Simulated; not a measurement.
Results of a calculation; reference values are marked as such.
Species: Bk4+. Configuration: [Rn] 5f7 (the NIST ground configuration).

Code: a radial shooting solver on a logarithmic mesh with Libxc functionals. Model: scalar-relativistic Kohn-Sham, LDA (Slater exchange, Perdew-Wang correlation), spin-polarised, spherical densities, finite nucleus; open shells are filled with parallel spins first (spin-orbit coupling, left out, can overturn this in heavy ions); Fermi nuclear charge, rms radius 5.82 fm (estimated from 0.836 A^(1/3) + 0.57 fm).

Energy parts (hartree):
| part | energy |
|---|---|
| total | -32029.7860 |
| kinetic | 38506.4131 |
| electron-nucleus | -81714.4084 |
| Hartree | 11681.2963 |
| exchange-correlation | -503.0870 |

Orbitals (lengths in bohr, moments of r in powers of bohr; <r^-3> diverges for s and p1/2):
1s down: occ. 1; eigenvalue (hartree) -4851.233; <r^2> 0.0002250; <r^4> 1.474e-07; <1/r> 135.1
1s up: occ. 1; eigenvalue (hartree) -4851.233; <r^2> 0.0002250; <r^4> 1.474e-07; <1/r> 135.1
2s up: occ. 1; eigenvalue (hartree) -927.4313; <r^2> 0.003336; <r^4> 0.00001964; <1/r> 31.90
2s down: occ. 1; eigenvalue (hartree) -927.4292; <r^2> 0.003336; <r^4> 0.00001964; <1/r> 31.90
2p up: occ. 3; eigenvalue (hartree) -756.4042; <r^2> 0.003070; <r^-3> 59640; <r^4> 0.00001888; <1/r> 25.85
2p down: occ. 3; eigenvalue (hartree) -756.4023; <r^2> 0.003070; <r^-3> 59640; <r^4> 0.00001888; <1/r> 25.85
3s up: occ. 1; eigenvalue (hartree) -239.3956; <r^2> 0.02139; <r^4> 0.0006908; <1/r> 11.70
3s down: occ. 1; eigenvalue (hartree) -239.3616; <r^2> 0.02138; <r^4> 0.0006907; <1/r> 11.70
3p up: occ. 3; eigenvalue (hartree) -192.4984; <r^2> 0.02342; <r^-3> 14770; <r^4> 0.0008579; <1/r> 10.02
3p down: occ. 3; eigenvalue (hartree) -192.4629; <r^2> 0.02342; <r^-3> 14770; <r^4> 0.0008578; <1/r> 10.02
3d up: occ. 5; eigenvalue (hartree) -154.9203; <r^2> 0.01959; <r^-3> 1561; <r^4> 0.0006670; <1/r> 9.235
3d down: occ. 5; eigenvalue (hartree) -154.8915; <r^2> 0.01959; <r^-3> 1561; <r^4> 0.0006668; <1/r> 9.236
4s up: occ. 1; eigenvalue (hartree) -64.07371; <r^2> 0.09756; <r^4> 0.01359; <1/r> 5.128
4s down: occ. 1; eigenvalue (hartree) -64.04861; <r^2> 0.09756; <r^4> 0.01358; <1/r> 5.127
4p up: occ. 3; eigenvalue (hartree) -48.77768; <r^2> 0.1155; <r^-3> 3997; <r^4> 0.01938; <1/r> 4.446
4p down: occ. 3; eigenvalue (hartree) -48.75433; <r^2> 0.1155; <r^-3> 3996; <r^4> 0.01937; <1/r> 4.446
4d up: occ. 5; eigenvalue (hartree) -34.49311; <r^2> 0.1252; <r^-3> 389.0; <r^4> 0.02396; <1/r> 4.015
4d down: occ. 5; eigenvalue (hartree) -34.46738; <r^2> 0.1251; <r^-3> 389.0; <r^4> 0.02391; <1/r> 4.015
4f up: occ. 7; eigenvalue (hartree) -19.76834; <r^2> 0.1204; <r^-3> 88.91; <r^4> 0.02532; <1/r> 3.677
4f down: occ. 7; eigenvalue (hartree) -19.73248; <r^2> 0.1202; <r^-3> 88.93; <r^4> 0.02520; <1/r> 3.678
5s up: occ. 1; eigenvalue (hartree) -15.91347; <r^2> 0.4039; <r^4> 0.2277; <1/r> 2.357
5s down: occ. 1; eigenvalue (hartree) -15.80376; <r^2> 0.4020; <r^4> 0.2256; <1/r> 2.365
5p up: occ. 3; eigenvalue (hartree) -11.04671; <r^2> 0.5175; <r^-3> 1009; <r^4> 0.3805; <1/r> 2.017
5p down: occ. 3; eigenvalue (hartree) -10.91108; <r^2> 0.5149; <r^-3> 1018; <r^4> 0.3770; <1/r> 2.024
5d up: occ. 5; eigenvalue (hartree) -6.22806; <r^2> 0.7007; <r^-3> 82.10; <r^4> 0.7342; <1/r> 1.692
5d down: occ. 5; eigenvalue (hartree) -6.07238; <r^2> 0.6983; <r^-3> 82.87; <r^4> 0.7317; <1/r> 1.698
6s up: occ. 1; eigenvalue (hartree) -3.64499; <r^2> 1.855; <r^4> 4.858; <1/r> 1.029
6s down: occ. 1; eigenvalue (hartree) -3.50850; <r^2> 1.892; <r^4> 5.082; <1/r> 1.017
6p up: occ. 3; eigenvalue (hartree) -2.41826; <r^2> 2.741; <r^-3> 180.2; <r^4> 10.81; <1/r> 0.8275
6p down: occ. 3; eigenvalue (hartree) -2.31790; <r^2> 2.835; <r^-3> 170.5; <r^4> 11.63; <1/r> 0.8106
5f up: occ. 7; eigenvalue (hartree) -1.81767; <r^2> 1.447; <r^-3> 10.23; <r^4> 3.859; <1/r> 1.185
5f down: occ. 0; eigenvalue (hartree) -1.66612; <r^2> 1.519; <r^-3> 10.01; <r^4> 4.397; <1/r> 1.170

The highest occupied level is 5f up at -49.461 eV. The electron density at the nucleus is 1.05e+07 e/bohr^3 (large components only). Spin moment in Bohr magnetons: 7.

Run time: the calculation behind this took 0.42 s of wall time on one thread (processor not recorded).
